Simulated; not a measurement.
Problem. All-electron calculation, Dirac Kohn-Sham, PBE, spin-unpolarised, spherical densities, point nucleus; open shells fill j = l - 1/2 first. Program: a radial shooting solver on a logarithmic mesh with Libxc functionals. Each species is in its NIST ground configuration. Rank Fe2+, Ru2+, Os2+, Hs2+ by Delta-SCF ionisation energy (eV), largest first.

Solution. Fe2+ 34.119, Ru2+ 30.386, Os2+ 28.124, Hs2+ 26.944.

Time and hardware: 8 timed runs behind this needed 0.1 to 0.24 s of wall time each (median 0.16 s), on one thread (processor not recorded).
